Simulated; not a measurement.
Reactions of AlFH$_{5}$NSi (`[NH2][Al]([F])[SiH3]`).

Isolated molecules relaxed with PBE0-D4/def2-TZVP; ΔE leaves out vibrations. CBS: MP2 limit from def2 TZ/QZ plus the TZ coupled-cluster correction, frozen cores. This one scheme is used for every species. DFT in def2-TZVPP. B3LYP here is the variant with VWN-RPA as its local correlation; programs differ in this. No spin–orbit coupling; open shells (•) take unrestricted orbitals. def2 core potentials past Kr. For Hf, Mo outer-core shells are correlated without core-valence functions, which leaves a few kJ/mol of doubt a bond. Each species was taken in one conformer, which may not be the lowest.

```json
{"reaction": "`[NH2][Al]([F])[SiH3]` + `CC[C@@]12[C@H]3[C@H]4[C@H]5[C@@H]1[Hf]4532([NH2])([NH2])[F]` → `C[CH2][Al]([NH2])[F]` + `[NH2][Hf]1234([NH2])([F])[C@@H]5[C@H]1[C@H]2[C@@]3([SiH3])[C@@H]54`", "CCSD(T)/CBS(def2) (kcal/mol)": "-4.0"}
{"reaction": "`[NH2][Al]([F])[SiH3]` → `[NH2][Al][F]`• + `[SiH3]`•", "CCSD(T)/CBS(def2) (kcal/mol)": "?"}
{"reaction": "`[NH2][Al]([F])[SiH3]` + `CBF` → `[F][Al]([F])[SiH3]` + `CBN`", "CCSD(T)/CBS(def2) (kcal/mol)": "-19.5"}
{"reaction": "`[NH2][Al]([F])[SiH3]` + `C[O][Mo](=[NH])(=[NH])[NH2]` → `C[O][Al]([NH2])[SiH3]` + `[NH]=[Mo](=[NH])([NH2])[F]`", "CCSD(T)/CBS(def2) (kcal/mol)": "7.1"}
{"reaction": "`[NH2][Al]([F])[SiH3]` + `N=C(N)S` → `[F][Al]([SiH3])[SH]` + `N=C(N)N`", "CCSD(T)/CBS(def2) (kcal/mol)": "-8.2"}
{"reaction": "`[NH2][Al]([F])[SiH3]` + `N[SiH]1NC[SiH2]1` → `[SiH3][SiH]1NC[SiH2]1` + `[NH2][Al]([NH2])[F]`", "CCSD(T)/CBS(def2) (kcal/mol)": "-2.6"}
{"reaction": "`[NH2][Al]([F])[SiH3]` + `CC` → `C[CH2][Al]([NH2])[F]` + SiH₄", "CCSD(T)/CBS(def2) (kcal/mol)": "?"}
{"reaction": "`[NH2][Al]([F])[SiH3]` + H₂S → `[F][Al]([SiH3])[SH]` + NH₃", "CCSD(T)/CBS(def2) (kcal/mol)": "-4.9"}
{"reaction": "`[NH2][Al]([F])[SiH3]` + CH₃OH → `C[O][Al]([NH2])[SiH3]` + H–F", "CCSD(T)/CBS(def2) (kcal/mol)": "13.1"}
{"reaction": "`[NH2][Al]([F])[SiH3]` + `FB(F)O[SiH3]` → `[NH2][Al]([F])[O][SiH3]` + `FB(F)[SiH3]`", "CCSD(T)/CBS(def2) (kcal/mol)": "?"}
```

Problem. Fill in the missing values. (Estimate.)

Solution. The program gave: `[NH2][Al]([F])[SiH3]` → `[NH2][Al][F]`• + `[SiH3]`•: +75.5 kcal/mol; `[NH2][Al]([F])[SiH3]` + `CC` → `C[CH2][Al]([NH2])[F]` + SiH₄: +4.5 kcal/mol; `[NH2][Al]([F])[SiH3]` + `FB(F)O[SiH3]` → `[NH2][Al]([F])[O][SiH3]` + `FB(F)[SiH3]`: +0.9 kcal/mol.

Largest T1 diagnostic: 0.022, for `[NH]=[Mo](=[NH])([NH2])[F]`.

Wall times of runs on species here (2 to 24 atoms): PBE0-D4/def2-TZVPP single point (27 runs), 0.15 to 8.5 s each on 2 to 4 threads, plus one NVIDIA H100 GPU for 3 of the runs; PBE0-D4/def2-TZVP relaxation (27 runs), 0.6 s to 3.1 min each on 2 to 4 threads, plus one NVIDIA H100 GPU for 3 of the runs; CCSD(T)/def2-TZVPP single point (27 runs), 0.25 s to 16 min each on 2 to 4 threads, plus one NVIDIA H100 GPU for 4 of the runs; PBE0-D4/def2-TZVP vibrational analysis (21 runs), 1.2 s to 2.6 min each on 2 to 4 threads. They ran on various AMD EPYC, Arm Neoverse and Intel Xeon processors (where recorded). Some hosts and some GPUs were shared with other jobs. The program was a development build.
